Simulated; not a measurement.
The numbers below are computed, except where a source is named.
Br3+, configuration [Ar] 3d9 4s2 4p2 5s1 (not the ground configuration).

Level of theory: scalar-relativistic Kohn-Sham, PBE, spin-unpolarised, spherical densities, point nucleus (a radial shooting solver on a logarithmic mesh with Libxc functionals).

Energy parts (hartree):
part                       energy
total                 -2600.40520
kinetic                2656.99153
electron-nucleus      -6204.71124
Hartree                1037.24769
exchange-correlation    -89.93318

Orbitals (lengths in bohr, moments of r in powers of bohr; r(max) is where P^2 peaks):
orbital	occ.	eigenvalue (hartree)	<r>	<1/r>	r(max)	<r^2>
1s	2	-491.7558	0.04275	35.66	0.02791	0.002461
2s	2	-66.04496	0.1895	7.898	0.1592	0.04234
2p	6	-58.52792	0.1654	7.729	0.1274	0.03349
3s	2	-10.92511	0.5464	2.619	0.4820	0.3429
3p	6	-8.54252	0.5565	2.472	0.4783	0.3620
3d	9	-4.60872	0.5684	2.210	0.4249	0.3959
4s	2	-2.30246	1.470	0.9112	1.317	2.438
4p	2	-1.72991	1.649	0.8022	1.454	3.092
4d	0	-0.93963	2.228	0.5841	1.888	5.731
5s	1	-0.82197	3.312	0.3981	3.137	12.24
5p	0	-0.66198	3.763	0.3512	3.567	15.84

The highest occupied level is 5s at -22.367 eV. The configuration is held as typed, so some empty levels lie below it. Summed over all electrons, <r^2> = 30.02 bohr^2, which gives a Langevin (diamagnetic) susceptibility term of -23.8 x 10^-6 cm^3/mol. The density falls to 0.001 e/bohr^3 at r = 4.27 bohr.

Run on one thread of a shared host, so times are rough (Arm Neoverse N1): 0.15 s of CPU time, 0.15 s wall, 14 iterations on 2501 mesh points.
